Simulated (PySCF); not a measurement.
# Mass spectrum arithmetic for `Cl/C=C/[SiH2][SiH2]Cl`

Species: `C(/Cl)=C\[SiH2][SiH2]Cl`.

Calculated for natural abundance.

Q: What are the average molar mass and the monoisotopic mass?

A: For C2H6Cl2Si2, with standard atomic weights, 2 × 35.450 + 2 × 12.011 + 2 × 28.085 + 6 × 1.008 = 157.140 g/mol. From the most abundant isotopes (35Cl, 12C, 28Si, 1H), 2 × 34.968853 + 2 × 12.000000 + 2 × 27.976927 + 6 × 1.007825 = 155.9385 u.

Q: What cluster does the molecular ion M+• show when like nominal masses merge?

A: 
| nominal mass | m/z (centroid) | relative intensity |
| --- | --- | --- |
| 156 | 155.9380 | 100.0 |
| 157 | 156.9382 | 12.4 |
| 158 | 157.9350 | 71.1 |
| 159 | 158.9353 | 8.4 |
| 160 | 159.9321 | 14.9 |
| 161 | 160.9324 | 1.6 |
| 162 | 161.9292 | 0.8 |

Lines under 0.1 % of the tallest are left out. One electron mass, 0.00055 u, is taken off. Abundances used (%; other tables differ somewhat): 35Cl 75.78, 37Cl 24.22; 12C 98.93, 13C 1.07; 28Si 92.2297, 29Si 4.6832, 30Si 3.0872; 1H 99.9885, 2H 0.0115.

Q: Double-bond equivalents and nitrogen rule?

A: (2 × 4 + 2 + 0 − 8)/2 = 1; the structure has 0 rings and 1 π bond. The nominal mass 156 is even, with 0 nitrogens, as the rule says.

Q: What resolving power m/Δm just matches the spacing of the species with one 30Si and with one 37Cl?

A: They lie 0.00021 u apart at mass 157.94, so m/Δm is about 770000.

Q: Which singly substituted isotopologues are there?

A: Intensity in % of the monoisotopic species:

```json
{"isotope": "29Si", "mass shift (u)": "+0.99957", "m/z": "156.9375", "intensity (%)": "10.16"}
{"isotope": "13C", "mass shift (u)": "+1.00335", "m/z": "156.9413", "intensity (%)": "2.16"}
{"isotope": "2H", "mass shift (u)": "+1.00628", "m/z": "156.9442", "intensity (%)": "0.07"}
{"isotope": "30Si", "mass shift (u)": "+1.99684", "m/z": "157.9348", "intensity (%)": "6.69"}
{"isotope": "37Cl", "mass shift (u)": "+1.99705", "m/z": "157.9350", "intensity (%)": "63.92"}
```

Species under 0.02 % are left out.

Q: What share of all molecules is the monoisotopic species?

A: 0.7578^2 × 0.9893^2 × 0.922297^2 × 0.999885^6 = 47.78 %.

Timing: the PBE0-D3(BJ)/def2-SVP geometry optimisation behind this (12 atoms in its input) needed 69 s on one thread of Arm Neoverse V1, with a peak memory of 0.54 GiB. The host was shared with other jobs.
